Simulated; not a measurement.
`N[CH2][GeH]([OH])[F]` + H₂ → `N[CH2][GeH2][OH]` + H–F  (hydrogenolysis of a Ge–F bond)

Isolated molecules relaxed with PBE0-D4/def2-TZVP; ΔE leaves out vibrations. CBS: MP2 limit from def2 TZ/QZ plus the TZ coupled-cluster correction, frozen cores. This one scheme is used for every species. For Ge outer-core shells are correlated without core-valence functions, which leaves a few kJ/mol of doubt a bond. Scalar relativity is left out up to krypton. Each species was taken in one conformer, which may not be the lowest.

```
               species  MP2/def2-TZVPP energy (Eh)
`N[CH2][GeH]([OH])[F]`                 -2346.79899
                    H₂                    -1.16460
    `N[CH2][GeH2][OH]`                 -2247.60370
                   H–F                  -100.33585
```

(1) Work out ΔE.

Largest T1 diagnostic among the species: 0.011.

## Answers

(1) ΔE = (-2247.60370) + (-100.33585) − (-2346.79899) − (-1.16460) = 0.02404 Eh = +63.1 kJ/mol. CCSD(T)/CBS gives +58.0 kJ/mol.

From PBE to PBE0 (25 % exact exchange), in def2-TZVPP and without D4, ΔE moves by −4.9 kJ/mol.

Wall-clock times of runs on species here (2 to 11 atoms): PBE0-D4/def2-TZVP vibrational analysis (3 runs), 0.15 s to 2.6 min each; CCSD(T)/def2-TZVPP single point (4 runs), 0.1 s to 5.4 min each. They ran on 2 to 4 threads of Arm Neoverse V1 (where recorded). Some hosts were shared, and the program was a development build.
